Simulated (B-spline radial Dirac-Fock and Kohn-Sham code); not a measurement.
## X-ray lines that fill the 3d5/2 vacancy in Sg³⁺

System: seaborgium as Sg³⁺, configuration 1s2 2s2 2p6 3s2 3p6 3d10 4s2 4p6 4d10 4f14 5s2 5p6 5d10 5f14 6s2 6p6 6d3 (predicted ground configuration).

Method: independent-particle radiative and Coulomb Auger rates from relativistic LDA hole-state orbitals, with Dirac-Fock energies. Computed with a B-spline atomic structure program.

| line | multipole | energy (eV) | width (meV) | share (%) |
| --- | --- | --- | --- | --- |
| Mζ1 (M5-N3) | E1 | 3605.3 | 10.1 | 2.40 |
| Mα2 (M5-N6) | E1 | 4506.4 | 17.5 | 4.13 |
| Mα1 (M5-N7) | E1 | 4531.7 | 342 | 81.1 |
| M5-O3 | E1 | 4932.1 | 2.60 | 0.615 |
| M5-P3 | E1 | 5260.5 | 0.443 | 0.105 |
| M5-O6 | E1 | 5263.6 | 2.39 | 0.566 |
| M5-O7 | E1 | 5267.2 | 46.8 | 11.1 |

The listed lines hold 100.0 % of the radiative rate. The radiative width is 0.422 eV in the length form and 0.424 eV in the velocity form; the two differ because the transition energies are not eigenvalue differences of the potential that gave the orbitals.
